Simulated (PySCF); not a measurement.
Match the calculated data to a structure.

All candidates are C6H11P.

* Triplet: lowest triplet excitation (Tamm–Dancoff): 4.00 eV [TDA B3LYP/def2-SVPD]
* UV, first state: lowest singlet excitation: 5.30 eV (234 nm, f = 0.154) [TDDFT B3LYP/def2-SVPD]
* Rotational structure: rotational constants A, B, C: 2.865, 1.849, 1.269 GHz [GFN2-xTB]
* Dipole: 1.15 D [B3LYP/def2-SVPD]
* Polarisability: 97.5 au [B3LYP/def2-SVPD]
* 13C NMR: chemical shifts (computed TMS as zero) by class: 153.2 (1 C), 127.2 (1 C), 16.3 (1 C), 15.4 (1 C), 4.5 (2 C) ppm [GIAO PBE0/pcSseg-1]

Gas-phase values; electronic properties from PySCF, density fitting. Levels stand in brackets. Isolated species at its GFN2-xTB geometry (one conformer only). Each NMR value is the plain mean over a class of atoms that symmetry, rotation or inversion makes alike.

Question: Which candidate is it?
A. `C#CPCCCC`
B. `C=CP(C)C1CC1`
C. `C#CCP(C)CC`

Answer: B. It is `C=CP(C)C1CC1`. Numbering: `[CH2:1]=[CH:2][P:3]([CH3:4])[CH:5]1[CH2:6][CH2:7]1`. 6 carbons fall into 5 classes; from least to most shielded: alkene CH carbon [C2] (153.2 ppm), terminal =CH2 carbon [C1] (127.2 ppm), chain sp3 carbon bound to phosphorus [C4] (16.3 ppm), ring sp3 carbon bound to phosphorus [C5] (15.4 ppm), three-membered-ring carbon [C6/C7] (4.5 ppm, 2 C, up to 3.7 ppm apart in this geometry). S1 is mainly HOMO→LUMO (weight 0.95); the largest Löwdin shares of the orbital it empties are 0.48 on the phosphine phosphorus, 0.14 on the terminal =CH2 carbon, 0.13 on the alkene CH carbon and 0.09 on an sp3 carbon bound to phosphorus, of the orbital it fills 0.31 on the terminal =CH2 carbon, 0.30 on the alkene CH carbon, 0.12 on the phosphine phosphorus and 0.05 on a vinylic hydrogen. The optimised geometry has point group C1 and is an asymmetric top.

The others, at the same levels:
- `C#CPCCCC` fails: it has 6 carbon classes against 5; its computed 13C shifts are 99.7 (1 C), 85.6 (1 C), 34.7 (1 C), 31.3 (1 C), 30.6 (1 C), 17.1 (1 C) ppm, rotational constant A is 7.500 GHz (against 2.865 GHz) and smallest rotational constant is 0.688 GHz (against 1.269 GHz).
- `C#CCP(C)CC` fails: it has 6 carbon classes against 5; its computed 13C shifts are 85.5 (1 C), 75.7 (1 C), 32.4 (1 C), 23.8 (1 C), 15.6 (1 C), 12.3 (1 C) ppm, rotational constant A is 5.372 GHz (against 2.865 GHz) and smallest rotational constant is 1.003 GHz (against 1.269 GHz).

Each candidate is one conformer, not necessarily the lowest. Dipoles, sizes and rotational constants follow the conformer. The torsions of the flexible species, by atom-mapped SMILES:
- `[CH2:1]=[CH:2][P:3]([CH3:4])[CH:5]1[CH2:6][CH2:7]1`: C1–C2–P3–C4 133°, C2–P3–C5–C6 -167°
- `[CH:1]#[C:2][PH:3][CH2:4][CH2:5][CH2:6][CH3:7]`: C2–P3–C4–C5 -169°, P3–C4–C5–C6 -179°, C4–C5–C6–C7 180°
- `[CH:1]#[C:2][CH2:3][P:4]([CH3:5])[CH2:6][CH3:7]`: C2–C3–P4–C5 -69°, C3–P4–C6–C7 175°

Cost: 6 timed runs behind this (inputs of 18 atoms) took 14 s to 2.2 min of wall time each (median 46 s), on one thread of various AMD EPYC and Arm Neoverse processors (where recorded). Among them: PBE0/pcSseg-1 NMR shielding (3 runs), 14 to 50 s each; TDDFT B3LYP/def2-SVPD, 43 s. This isn't a like-for-like benchmark. Some hosts were shared, so the times are rough.
